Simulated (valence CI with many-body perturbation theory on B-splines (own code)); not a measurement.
## Level structure of Lv¹²⁺

Method: relativistic CI+MBPT: four valence electrons over a frozen Dirac-Fock core [Rn] 5f14, a basis of 9 s, 9 p, 10 d, 8 f, 5 g, 3 h, 1 i functions for each j, with the one-electron correlation potential Σ1 (screened to all orders), the two-electron term Σ2, the three-electron term Σ3, Breit, model QED; selected single and double excitations, second order for the rest, scaled by the run's own slope (own B-spline code, finite nucleus).

No measured spectrum was set against this ion. As an estimate, terms of the open shell hold to 2 to 4 % of their energy, and close levels can change places. Core correlation moves these levels by up to 16000 cm⁻¹, and in measured spectra 5 to 20 % of such shifts remained as error; rates that hang on mixing are uncertain with them. The list stops below the first excitations out of the core. The start configuration was taken from a lighter ion of the sequence.

Levels 1 to 45 of 66, with energies above the lowest level, (6d3/2^4) J=0. "Leading %" is the weight of the configuration and term that name the level; weights of strongly mixed levels are sums over their largest components and can fall short. In the jj column 3d3/2^4 stands for four electrons in 3d with j = 3/2. Lifetimes count E1, E2, E3, M1 and M2 decay at the calculated energies, and are blank where another channel may lead or the interval is too uncertain; long ones can be off by a factor of two.

| No. | Configuration | Term | J | E (eV) | Leading % | g | Lifetime | Leading jj |
| --- | --- | --- | --- | --- | --- | --- | --- | --- |
| 1 | 6d⁴ | ³P | 0 | 0.000 | 59 |  |  | 6d3/2^4 (97 %) |
| 2 | 6d⁴ | ⁵D | 1 | 6.130 | 60 | 1.500 | 319 μs | 6d3/2^3 6d5/2 (98 %) |
| 3 | 6d⁴ | ³F | 4 | 8.006 | 28 | 1.077 |  | 6d3/2^3 6d5/2 (98 %) |
| 4 | 6d⁴ | ⁵D | 2 | 8.063 | 40 | 1.233 | 11.8 ms | 6d3/2^3 6d5/2 (90 %) |
| 5 | 6d⁴ | ³F | 3 | 8.606 | 29 | 1.142 | 455 ms | 6d3/2^3 6d5/2 (93 %) |
| 6 | 6d⁴ | ⁵D | 0 | 13.628 | 65 |  | 113 μs | 6d3/2^2 6d5/2^2 (96 %) |
| 7 | 6d⁴ | ⁵D | 2 | 13.699 | 48 | 1.250 | 170 μs | 6d3/2^2 6d5/2^2 (92 %) |
| 8 | 6d⁴ | ³H | 4 | 14.099 | 40 | 1.154 | 310 μs | 6d3/2^2 6d5/2^2 (97 %) |
| 9 | 6d⁴ | ⁵D | 3 | 14.239 | 48 | 1.171 | 306 μs | 6d3/2^2 6d5/2^2 (92 %) |
| 10 | 6d⁴ | ³H | 5 | 14.967 | 67 | 1.087 | 577 μs | 6d3/2^2 6d5/2^2 (99 %) |
| 11 | 6d⁴ | ³P | 1 | 15.273 | 43 | 1.113 | 288 μs | 6d3/2^2 6d5/2^2 (94 %) |
| 12 | 6d⁴ | ¹I | 6 | 15.512 | 51 | 1.080 | 285 ms | 6d3/2^2 6d5/2^2 (99 %) |
| 13 | 6d⁴ | ³F | 3 | 15.934 | 44 | 1.083 | 422 μs | 6d3/2^2 6d5/2^2 (96 %) |
| 14 | 6d⁴ | ³D | 2 | 16.072 | 31 | 1.102 | 933 μs | 6d3/2^2 6d5/2^2 (95 %) |
| 15 | 6d⁴ | ³G | 4 | 16.123 | 55 | 1.035 | 1.31 ms | 6d3/2^2 6d5/2^2 (97 %) |
| 16 | 6d⁴ | ³F | 2 | 17.837 | 50 | 0.984 | 199 μs | 6d3/2^2 6d5/2^2 (95 %) |
| 17 | 6d⁴ | ³F | 4 | 18.480 | 64 | 1.200 | 657 μs | 6d3/2^2 6d5/2^2 (93 %) |
| 18 | 6d⁴ | ¹D | 2 | 19.980 | 38 | 1.149 | 1.62 ms | 6d3/2^2 6d5/2^2 (90 %) |
| 19 | 6d⁴ | ⁵D | 4 | 21.703 | 34 | 1.161 | 129 μs | 6d3/2 6d5/2^3 (92 %) |
| 20 | 6d⁴ | ³F | 3 | 21.753 | 43 | 1.192 | 114 μs | 6d3/2 6d5/2^3 (96 %) |
| 21 | 6d⁴ | ³P | 0 | 21.780 | 61 |  | 322 μs | 6d3/2^2 6d5/2^2 (72 %) |
| 22 | 6d⁴ | ³D | 1 | 22.401 | 53 | 0.958 | 90.7 μs | 6d3/2 6d5/2^3 (95 %) |
| 23 | 6d⁴ | ³G | 5 | 22.685 | 67 | 1.145 | 234 μs | 6d3/2 6d5/2^3 (99 %) |
| 24 | 6d⁴ | ³H | 6 | 22.907 | 51 | 1.085 | 268 μs | 6d3/2 6d5/2^3 (99 %) |
| 25 | 6d⁴ | ³F | 2 | 23.530 | 48 | 1.051 | 139 μs | 6d3/2 6d5/2^3 (92 %) |
| 26 | 6d⁴ | ³D | 3 | 23.932 | 35 | 1.091 | 191 μs | 6d3/2 6d5/2^3 (97 %) |
| 27 | 6d⁴ | ¹S | 0 | 25.262 | 78 |  | 258 μs | 6d3/2 6d5/2^3 (67 %) |
| 28 | 6d⁴ | ³P | 1 | 25.666 | 88 | 1.426 | 148 μs | 6d3/2 6d5/2^3 (96 %) |
| 29 | 6d⁴ | ³F | 3 | 25.786 | 66 | 1.067 | 217 μs | 6d3/2 6d5/2^3 (98 %) |
| 30 | 6d⁴ | ¹G | 4 | 26.043 | 65 | 1.053 | 175 μs | 6d3/2 6d5/2^3 (96 %) |
| 31 | 6d⁴ | ¹D | 2 | 26.413 | 60 | 1.130 | 193 μs | 6d3/2 6d5/2^3 (84 %) |
| 32 | 6d³7s | ⁵F | 1 | 27.791 | 56 | 0.301 | 45.4 μs | 6d3/2^3 7s (92 %) |
| 33 | 6d³7s | ⁵F | 2 | 28.622 | 31 | 1.099 | 20.8 μs | 6d3/2^3 7s (92 %) |
| 34 | 6d⁴ | ³F | 4 | 30.493 | 46 | 1.166 | 83.8 μs | 6d5/2^4 (96 %) |
| 35 | 6d⁴ | ¹D | 2 | 31.674 | 35 | 1.095 | 82.8 μs | 6d5/2^4 (89 %) |
| 36 | 6d³7s | ⁵F | 3 | 34.154 | 74 | 1.230 | 23.4 μs | 6d3/2^2 6d5/2 7s (95 %) |
| 37 | 6d³7s | ⁵F | 2 | 34.431 | 50 | 1.255 | 23.2 μs | 6d3/2^2 6d5/2 7s (93 %) |
| 38 | 6d³7s | ⁵P | 1 | 35.127 | 52 | 1.829 | 23.9 μs | 6d3/2^2 6d5/2 7s (96 %) |
| 39 | 6d⁴ | ¹S | 0 | 35.189 | 48 |  | 61.4 μs | 6d5/2^4 (88 %) |
| 40 | 6d³7s | ³G | 4 | 35.586 | 39 | 1.155 | 24.0 μs | 6d3/2^2 6d5/2 7s (93 %) |
| 41 | 6d³7s | ³G | 5 | 36.029 | 43 | 1.166 | 17.8 μs | 6d3/2^2 6d5/2 7s (95 %) |
| 42 | 6d³7s | ³F | 2 | 36.136 | 55 | 1.045 | 11.7 μs | 6d3/2^2 6d5/2 7s (96 %) |
| 43 | 6d³7s | ³G | 3 | 36.791 | 54 | 0.913 | 16.9 μs | 6d3/2^2 6d5/2 7s (96 %) |
| 44 | 6d³7s | ³H | 4 | 36.954 | 44 | 0.968 | 16.0 μs | 6d3/2^2 6d5/2 7s (96 %) |
| 45 | 6d³7s | ¹P | 1 | 36.978 | 35 | 1.117 | 12.8 μs | 6d3/2^2 6d5/2 7s (90 %) |

The ionisation energy to 6d³ ⁴F3/2 of the next ion comes out as 205.79 eV. All 66 levels together are meant to be complete up to 46.589 eV.

Cost: the run behind this needed 5.8 min of wall time on one thread of Intel Xeon at 2.3 GHz. The host was shared with other jobs, which can slow a run.
